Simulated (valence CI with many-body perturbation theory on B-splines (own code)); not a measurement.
The numbers below are computed, except where a source is named.
Cs³⁴⁺: what the settings do

Method: configuration interaction combined with many-body perturbation theory (CI+MBPT): three valence electrons over a frozen Dirac-Fock core [Ar], radial functions for each j: 6 s, 6 p, 5 d, 5 f, 1 g, with the one-electron correlation potential Σ1 (screened to all orders), the two-electron term Σ2, the three-electron term Σ3, Breit, model QED; selected single and double excitations, second order for the rest, scaled by the run's own slope (own B-spline code, finite nucleus).

The last digits are not significant, and no measured levels were compared; by estimate large intervals hold to a few tenths of a per cent, small ones and those within an open d or f shell to about a per cent. Only levels of the ground parity were solved; by the run's estimate the other parity begins above the list, which can be wrong where configurations are misplaced.

The reference run has the lowest level (3d3/2^3) J=3/2 and an ionisation energy of 2230.50 eV. Its largest variational space holds 2230 state functions.

Levels are named by their leading jj configuration (3d3/2^4 stands for four electrons in 3d with j = 3/2), which in mixed levels can hold well under half, so a name can repeat and another be missing. Letters in brackets count levels of one name in rising energy.

Changed runs:
A. Davidson tolerance 2e-05 → 0.001
B. Breit term on → off
C. orbitals per symmetry with explicit Σ2 and valence Breit (the others get mean screening factors) 5 → 7; factor on the speed of light 1 → 100; QED terms on → off
D. scale of Σ1 1 → -1 (bad on purpose)

Excitation energies of the reference run in cm⁻¹, and shifts in cm⁻¹:

| Level | Reference | A | B | C | D |
| --- | --- | --- | --- | --- | --- |
| (3d3/2^2 3d5/2) J=5/2 [a] | 99562 | 0 | +4614 | -99557 | -1641 |
| (3d3/2^2 3d5/2) J=3/2 | 143708 | 0 | +3362 | -70602 | -1562 |
| (3d3/2^2 3d5/2) J=7/2 | 145317 | 0 | +7689 | -145306 | -1936 |
| (3d3/2^2 3d5/2) J=9/2 | 158251 | 0 | +8901 |  | -1800 |
| (3d3/2^2 3d5/2) J=1/2 | 167469 | 0 | +4311 | -94365 | -1725 |
| (3d3/2^2 3d5/2) J=5/2 [b] | 254641 | 0 | +6295 | -181529 | -2553 |
| (3d3/2 3d5/2^2) J=7/2 [a] | 256381 | 0 | +9491 | -174697 | -3258 |
| (3d3/2 3d5/2^2) J=9/2 | 271848 | 0 | +12248 |  | -3463 |
| (3d3/2 3d5/2^2) J=3/2 [a] | 300906 | 0 | +7668 |  | -3496 |
| (3d3/2 3d5/2^2) J=1/2 | 315126 | 0 | +8500 | -210587 | -3561 |
| (3d3/2 3d5/2^2) J=11/2 | 328234 | 0 | +14448 | -216721 | -3572 |
| (3d3/2 3d5/2^2) J=5/2 [a] | 347680 | 0 | +8745 | -235599 | -3450 |
| Ionisation energy (eV) | 2230.50 | 0 | +1.36 | -2.87 | -5.24 |

A blank means that the level has no clear partner in that run.

No effect on these energies: A.

Cost: 4 timed runs behind this needed 15 to 16 s of wall time each, on one thread of Arm Neoverse V1. The hosts were shared with other jobs, which can slow a run.
